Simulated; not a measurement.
Results of a calculation; reference values are marked as such.
Exchange energies: the exact (Fock) value of the Kohn-Sham orbitals and density-functional approximations, in hartree. Species: Cm+ [Rn] 5f7 7s2; Ga8+ [Ar] 3d5. Code: a radial shooting solver on a logarithmic mesh with Libxc functionals. Model: non-relativistic Kohn-Sham, exchange-only PBE, spin-polarised, spherical densities, point nucleus. Every spin shell is full or empty, so the densities are truly spherical. Functionals are evaluated on that one density, not self-consistently.

functional,Cm+,Ga8+
exact,-462.135,-68.3115
LDA,-445.95,-63.965
RPBE,-461.08,-68.169
PW91,-462.33,-68.211
PW86,-460.08,-68.330
OPTX,-471.85,-68.727
APBE,-463.12,-68.546
revTPSS,-458.02,-67.762
SCAN,-462.16,-68.452
r2SCAN,-461.08,-68.260
TASK,-454.23,-66.578
MVS,-462.28,-68.251

Run times: of two timed runs behind this, the shorter took 0.19 s of wall time and the longer 0.44 s, on one thread (processor not recorded).
